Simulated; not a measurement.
Sg XVI, 91 electrons, occupied as [Rn] 5f5 (the NIST ground configuration). All-electron calculation, scalar-relativistic Kohn-Sham, PBEsol, spin-polarised, spherical densities, finite nucleus; open shells are filled with parallel spins first (spin-orbit coupling, left out, can overturn this in heavy ions); Fermi nuclear charge, rms radius 5.97 fm (estimated from 0.836 A^(1/3) + 0.57 fm). Program: a radial shooting solver on a logarithmic mesh with Libxc functionals.

Radial electron density D(r) = 4 pi r^2 rho(r):

```
   r/bohr * D(r) (the largest magnitude, 216, reaches the edge; | marks zero)
 0.001267 |               *
  0.00169 |                    *
 0.002236 |                         *
 0.002958 |                               *
 0.003914 |                                    *
 0.005221 |                                        *
 0.006908 |                                        *
  0.00914 |                                      *
  0.01209 |                                   *
    0.016 |                                   *
  0.02134 |                                           *
  0.02824 |                                                    *
  0.03736 |                                                      *
  0.04943 |                                              *
  0.06593 |                                            *
  0.08724 |                                                    *
   0.1154 |                                                  *
   0.1527 |                                    *
   0.2037 |                                       *
   0.2695 |                                     *
   0.3566 |                     *
   0.4718 |               *
   0.6293 |            *
   0.8327 |      *
    1.102 |   *
    1.458 |*
    1.944 *
    2.572 *
```

D(r) has 4 maxima, at r = 0.00618, 0.0339, 0.0976, 0.233 bohr, and minima at 0.0135, 0.0604, 0.168 bohr, inside which lie 1.79, 10.63, 30.19 electrons.

Run time: the calculation behind this needed 0.46 s of wall time on one thread (processor not recorded).
